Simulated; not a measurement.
Reactions of CH6AlBSSe, SMILES `C[Se][AlH][BH]S`.

Computed with an electronic-structure code on PBE0-D4/def2-TZVP structures; ΔE is electronic, products minus reactants. CBS: MP2 limit from def2 TZ/QZ plus the TZ coupled-cluster correction, frozen cores. This one scheme is used for every species. For Se outer-core shells are correlated without core-valence functions, which leaves a few kJ/mol of doubt a bond. Scalar relativity is left out up to krypton. Each species was taken in one conformer, which may not be the lowest.

(1) Order these by ΔE at CCSD(T)/CBS, lowest first. (An estimate is asked.)
A. `C[Se][AlH][BH]S` + `OBF` → `OBBS` + `C[Se][AlH][F]`
B. `C[Se][AlH][BH]S` + `COBCl` → `C[Se]BCl` + `C[O][AlH][BH]S`
C. `C[Se][AlH][BH]S` + `CB(Cl)Cl` → `C[Se]B(Cl)Cl` + `[CH3][AlH][BH]S`
D. `C[Se][AlH][BH]S` + `CB[SiH3]` → `CB([SiH3])BS` + `C[Se][AlH2]`
E. `C[Se][AlH][BH]S` + `[OH][AlH][Cl]` → `C[Se][AlH2]` + `SB[O][AlH][Cl]`
F. `C[Se][AlH][BH]S` + `BS` → `BSBS` + `C[Se][AlH2]`
G. `C[Se][AlH][BH]S` + `N[SiH](O)F` → `O[SiH](F)NBS` + `C[Se][AlH2]`
H. `C[Se][AlH][BH]S` + `FC[SiH3]` → `[SiH3]CBS` + `C[Se][AlH][F]`

Largest T1 diagnostic: 0.016, for `OBBS`.

Results:

(1) H (-335.5 kJ/mol), E (-133.9 kJ/mol), G (-119.0 kJ/mol), F (-67.8 kJ/mol), A (-26.5 kJ/mol), D (-16.2 kJ/mol), B (+54.0 kJ/mol), C (+71.3 kJ/mol).

Wall-clock times of runs on species here (5 to 13 atoms): PBE0-D4/def2-TZVP relaxation (21 runs), 4.1 s to 2 min each; PBE0-D4/def2-TZVP vibrational analysis (18 runs), 8 s to 3.5 min each. They ran on 2 to 4 threads of various AMD EPYC, Arm Neoverse and Intel Xeon processors (where recorded). Some hosts were shared with other jobs. The program was a development build.
